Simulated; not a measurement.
Mulliken charges of `[CH2][In]([CH3])[Cl]` radical from ωB97M-V/def2-TZVPP (PBE0-D4/def2-TZVP geometry).

| atom | x (Å) | y (Å) | z (Å) | charge (e) |
| --- | --- | --- | --- | --- |
| C1 | -1.934 | 1.047 | 0.154 | -0.527 |
| In2 | -0.019 | 0.226 | 0.410 | 0.776 |
| C3 | 1.319 | -1.022 | -0.681 | -0.566 |
| Cl4 | 0.876 | 0.894 | 2.491 | -0.403 |
| H5 | -2.379 | 1.676 | 0.920 | 0.156 |
| H6 | -2.553 | 0.885 | -0.724 | 0.149 |
| H7 | 1.597 | -1.870 | -0.054 | 0.140 |
| H8 | 0.872 | -1.382 | -1.607 | 0.137 |
| H9 | 2.221 | -0.453 | -0.910 | 0.138 |

**Question.** By hand: the dipole of these point charges (1 e Å = 4.8032 D).

**Answer.** Σ q r = (-0.197, -0.279, -0.699) e Å, of length 0.778 e Å = 3.74 D.

**Question.** How does the dipole of the full density compare? (An estimate is asked.)

**Answer.** The calculation gave: (-0.270, -0.224, -0.669) e Å, 3.63 D; the point charges give 1.03 times that, at 7° from its direction.

Point charges leave out the atoms' own dipoles, such as those of lone pairs, and Mulliken's split depends on the basis, so the close match here is no proof of good charges.

Wall times of runs on this molecule (9 atoms): PBE0-D4/def2-TZVPP single point, 6.5 s; B97M-V/def2-TZVPP single point, 17 s; wB97M-V/def2-TZVPP single point, 19 s; PBE0-D4/def2-TZVP vibrational analysis, 2.7 min; PBE0-D4/def2-TZVP relaxation, 4 min. They ran on 4 threads of Arm Neoverse V1. The hosts were shared, and the program was a development build.
